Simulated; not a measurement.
## Worked example: the barrier

An elementary step of C$_{2}$H$_{7}$BO, closed shell (C₂H₇BO ([CH3][BH][O][CH3]) → CH₃BO ([BH]1[CH2][O]1) + CH₄; bonds formed: B1–C4, C2–H5; bonds broken: B1–C2, C4–H5). “Start” is the structure reached by relaxing down from the saddle towards the reactants; PBE0-D4/def2-TZVP structures. The saddle:

```
11
angstrom
B -0.4930 0.0415 0.5178
C 1.2502 -0.2519 0.4905
O -1.2297 -0.9531 -0.1772
C -1.1555 0.2334 -0.9277
H 0.3909 0.4966 -0.2867
H -0.8026 0.6394 1.5000
H 1.8698 0.5529 0.8838
H 1.7038 -0.6945 -0.3994
H 1.1824 -1.0389 1.2428
H -0.6631 0.1255 -1.8957
H -2.0531 0.8488 -0.9481
```

Computed with an electronic-structure code (basis: def2-TZVPP and def2-QZVPP); correlated methods freeze the cores.

Energies in eV:

| quantity | saddle | start |
| --- | --- | --- |
| Hartree–Fock, triple zeta (X = 3) | -4879.62825 | -4883.64493 |
| Hartree–Fock, quadruple zeta (X = 4) | -4879.86739 | -4883.88760 |
| MP2 correlation, X = 3 | -19.93108 | -18.86393 |
| MP2 correlation, X = 4 | -21.23454 | -20.16531 |
| CCSD(T) correlation, X = 3 | -21.58912 | -20.66790 |

Work out the barrier at the basis limit: extrapolate Hartree–Fock as E(X) = E∞ + A exp(−7.88 √X) and the MP2 correlation as E(X) = E∞ + B X^−2.97 (the exponents that Neese and Valeev fitted for def2-TZVPP and QZVPP), then add CCSD(T) − MP2 in triple zeta.

Each step is linear, so take the differences first (saddle − start): Hartree–Fock 4.01668 (X = 3) and 4.02021 (X = 4); MP2 correlation -1.06715 and -1.06923; CCSD(T) correlation -0.92122.
Two points give E∞ = E(4) + w [E(4) − E(3)], with w = 1/(exp(7.88 (2 − √3)) − 1) = 0.1377 for Hartree–Fock and w = 1/((4/3)^2.97 − 1) = 0.7407 for the correlation.
Hartree–Fock: 4.02021 + 0.1377 × 0.00353 = 4.0207 eV.
MP2 correlation: -1.06923 + 0.7407 × (-0.00208) = -1.0708 eV.
CCSD(T) − MP2: -0.92122 − (-1.06715) = 0.1459 eV.
Sum: 4.0207 + (-1.0708) + 0.1459 = 3.0958 eV, or 71.39 kcal/mol. Plain CCSD(T) in triple zeta gives 3.0955 eV, so the larger basis shifts the result by 0.0003 eV.

The T1 diagnostic stays at or below 0.015.

Labels in which every atom is bracketed show which atoms are joined, not bond orders.

For scale, one of the runs: CCSD(T)/def2-TZVPP, 222 basis functions, launched by `dft run in.yaml --threads 4 --pin off --events-out ev --progress --plain --max-ram 9574MiB`. Time: 65 s of wall clock on 4 CPU threads of an Arm Neoverse V1; the host was shared. Peak host memory: 3.7 GiB.
